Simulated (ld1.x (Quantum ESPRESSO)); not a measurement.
# Scattering properties, TM potential for Cu

ld1.x (Quantum ESPRESSO) 7.5 input, shortened:

```
&input
   title='Cu', zed=29., rel=1, dft='PBESOL', iswitch=3,
   config='[Ar] 3d10 4s0 4p1'
 /
 &inputp
   pseudotype=2, tm=.true., lloc=-2, rcloc=2.45,
   nlcc=.true., new_core_ps=.true., rcore=0.90
 /
3
4S  1  0   0.00   0.00  2.30  2.30  0.0
4P  2  1   1.00   0.00  3.45  3.45  0.0
3D  3  2  10.00   0.00  1.10  1.10  0.0
 &test
   configts(1)='3d10 4s0 4p1'
 /
```

The phase is arctan(r·u′/u) with u = r·R(r), unwrapped; energies in Ry, scanned from -3 to 5 Ry. A pole is an energy at which the radial function vanishes at the test radius. The pseudo phase is shifted by a multiple of π to meet the all-electron one at the reference energy, and phase errors are pseudo minus all-electron; the curves can meet again beyond the range given. Levels narrower than the energy grid can be missing from the lists of poles.

| channel | radius (bohr) | reference energy (Ry) | poles, all-electron | poles, pseudo | unbroken range about the reference energy with phases within 0.05 rad | phase error 1 Ry above the reference energy (rad) |
| --- | --- | --- | --- | --- | --- | --- |
| s | 3.77 | -0.45 | -0.14, 3.03 | -0.14, 2.93 | below 1.2 | -0.002 |
| p | 3.77 | -0.13 | 0.51, 3.77 | 0.50, 3.31 | below 1.4 | -0.008 |
| d | 3.77 | -0.53 | -0.51, 1.68 | -0.51, 1.85 | below 0.3 | +0.103 |

Phases in the p channel:

```json
{"E (Ry)": "-3.00", "all-electron": "1.411", "pseudo": "1.411"}
{"E (Ry)": "-2.76", "all-electron": "1.404", "pseudo": "1.404"}
{"E (Ry)": "-2.52", "all-electron": "1.395", "pseudo": "1.395"}
{"E (Ry)": "-2.28", "all-electron": "1.385", "pseudo": "1.385"}
{"E (Ry)": "-2.04", "all-electron": "1.373", "pseudo": "1.372"}
{"E (Ry)": "-1.80", "all-electron": "1.357", "pseudo": "1.357"}
{"E (Ry)": "-1.56", "all-electron": "1.338", "pseudo": "1.338"}
{"E (Ry)": "-1.32", "all-electron": "1.312", "pseudo": "1.312"}
{"E (Ry)": "-1.08", "all-electron": "1.276", "pseudo": "1.276"}
{"E (Ry)": "-0.84", "all-electron": "1.219", "pseudo": "1.219"}
{"E (Ry)": "-0.60", "all-electron": "1.112", "pseudo": "1.112"}
{"E (Ry)": "-0.36", "all-electron": "0.839", "pseudo": "0.838"}
{"E (Ry)": "-0.12", "all-electron": "-0.244", "pseudo": "-0.244"}
{"E (Ry)": "0.12", "all-electron": "-1.233", "pseudo": "-1.234"}
{"E (Ry)": "0.36", "all-electron": "-1.491", "pseudo": "-1.493"}
{"E (Ry)": "0.60", "all-electron": "-1.607", "pseudo": "-1.611"}
{"E (Ry)": "0.84", "all-electron": "-1.690", "pseudo": "-1.698"}
{"E (Ry)": "1.08", "all-electron": "-1.773", "pseudo": "-1.788"}
{"E (Ry)": "1.32", "all-electron": "-1.885", "pseudo": "-1.924"}
{"E (Ry)": "1.56", "all-electron": "-2.099", "pseudo": "-2.232"}
{"E (Ry)": "1.80", "all-electron": "-2.702", "pseudo": "-3.236"}
{"E (Ry)": "2.04", "all-electron": "-3.826", "pseudo": "-4.160"}
{"E (Ry)": "2.28", "all-electron": "-4.298", "pseudo": "-4.436"}
{"E (Ry)": "2.52", "all-electron": "-4.471", "pseudo": "-4.553"}
{"E (Ry)": "2.76", "all-electron": "-4.559", "pseudo": "-4.620"}
{"E (Ry)": "3.00", "all-electron": "-4.613", "pseudo": "-4.667"}
{"E (Ry)": "3.24", "all-electron": "-4.652", "pseudo": "-4.703"}
{"E (Ry)": "3.48", "all-electron": "-4.682", "pseudo": "-4.736"}
{"E (Ry)": "3.72", "all-electron": "-4.708", "pseudo": "-4.768"}
{"E (Ry)": "3.96", "all-electron": "-4.731", "pseudo": "-4.804"}
{"E (Ry)": "4.20", "all-electron": "-4.753", "pseudo": "-4.851"}
{"E (Ry)": "4.44", "all-electron": "-4.777", "pseudo": "-4.921"}
{"E (Ry)": "4.68", "all-electron": "-4.803", "pseudo": "-5.061"}
{"E (Ry)": "4.92", "all-electron": "-4.835", "pseudo": "-5.497"}
```

Run time: the calculation behind this needed 1.1 s on one thread (processor not recorded).
